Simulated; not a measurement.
Reactions of `NB(F)[CH2][GeH3]`.

Calculated with an electronic-structure code (gas phase, PBE0-D4/def2-TZVP geometries, no zero-point term in ΔE). CCSD(T)/CBS adds triple-zeta CCSD(T) − MP2 to the extrapolated MP2 energy (def2 sets, frozen cores). This one scheme is used for every species. Functionals use def2-TZVPP. Elements past krypton have def2 core potentials. For Ge, Se, Sn outer-core shells are correlated without core-valence functions, which leaves a few kJ/mol of doubt a bond. Scalar relativity is left out up to krypton. One conformer a species, not always the lowest.

```csv
reaction,CCSD(T)/CBS(def2) (kcal/mol)
`NB(F)[CH2][GeH3]` + H₂Se → `NB(F)[SeH]` + `[CH3][GeH3]`,-8.7
`NB(F)[CH2][GeH3]` + `CSC` → `CSCB(N)F` + `[CH3][GeH3]`,?
`NB(F)[CH2][GeH3]` + `[GeH3][SiH2][GeH2][SiH2][GeH3]` → `[GeH3][SiH2][GeH2][SiH2][GeH2][GeH3]` + `CB(N)F`,-11.5
`NB(F)[CH2][GeH3]` + `N=C1O[SiH2]1` → `[GeH3]/[N]=C1\O[SiH2]1` + `CB(N)F`,-4.5
`NB(F)[CH2][GeH3]` + `C=CS` → `C=[C](S)[GeH3]` + `CB(N)F`,-0.1
`NB(F)[CH2][GeH3]` + `[Cl][SnH3]` → `[Cl][SnH2][GeH3]` + `CB(N)F`,?
`NB(F)[CH2][GeH3]` + H₂O → `NB(O)F` + `[CH3][GeH3]`,-22.5
`NB(F)[CH2][GeH3]` + `N[SiH3]` → `N[SiH2][CH2][GeH3]` + `NBF`,0.5
`NB(F)[CH2][GeH3]` + CH₃NH₂ → `CN[CH2][GeH3]` + `NBF`,?
`NB(F)[CH2][GeH3]` + H₂S → `[SH][GeH3]` + `CB(N)F`,-11.4
```

Problem. Fill in the missing values. (An estimate is asked.)

Solution. The calculation gave: `NB(F)[CH2][GeH3]` + `CSC` → `CSCB(N)F` + `[CH3][GeH3]`: +1.0 kcal/mol; `NB(F)[CH2][GeH3]` + `[Cl][SnH3]` → `[Cl][SnH2][GeH3]` + `CB(N)F`: -14.1 kcal/mol; `NB(F)[CH2][GeH3]` + CH₃NH₂ → `CN[CH2][GeH3]` + `NBF`: +21.1 kcal/mol.

Largest T1 diagnostic: 0.017, for `N=C1O[SiH2]1`.

Wall times of runs on species here (3 to 20 atoms): PBE0-D4/def2-TZVPP single point (24 runs), 0.2 to 4.7 s each on 2 to 6 threads, plus one NVIDIA H100 GPU for 3 of the runs; PBE0-D4/def2-TZVP vibrational analysis (17 runs), 0.8 s to 3.2 min each on 2 to 4 threads. They ran on various AMD EPYC, Arm Neoverse and Intel Xeon processors (where recorded). Some hosts and some GPUs were shared with other jobs. The program was a development build.
